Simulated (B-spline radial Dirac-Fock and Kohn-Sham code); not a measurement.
# Magnetic form factor of the 6d shell of Bh⁴⁺

System: bohrium as Bh⁴⁺ in the configuration [Rn] 5f14 6d3 (predicted ground configuration).

These are calculated numbers from an atomic code on a B-spline grid; the model is Dirac-Fock densities. ⟨j_K⟩ is the integral of the 6d radial density with the spherical Bessel function j_K(4πsr), s = sin θ/λ.

```csv
s (Å⁻¹),⟨j0⟩,⟨j2⟩,⟨j4⟩
0,1.0000,0.0000,0.0000
0.05,0.9330,0.0264,0.0003
0.1,0.7556,0.0925,0.0038
0.15,0.5254,0.1671,0.0157
0.2,0.3037,0.2204,0.0380
0.25,0.1315,0.2374,0.0668
0.3,0.0221,0.2202,0.0948
0.35,-0.0317,0.1805,0.1154
0.4,-0.0463,0.1323,0.1248
0.45,-0.0387,0.0861,0.1232
0.5,-0.0219,0.0482,0.1127
0.6,0.0107,0.0030,0.0780
0.7,0.0257,-0.0096,0.0426
0.8,0.0252,-0.0057,0.0170
0.9,0.0174,0.0027,0.0028
1,0.0085,0.0096,-0.0025
1.1,0.0018,0.0130,-0.0024
1.2,-0.0020,0.0133,0.0002
1.4,-0.0025,0.0086,0.0059
1.6,0.0009,0.0029,0.0082
```

Radial moments of the shell: ⟨r²⟩ = 3.755, ⟨r⁴⟩ = 21.60, ⟨r⁶⟩ = 179.9 in powers of bohr.
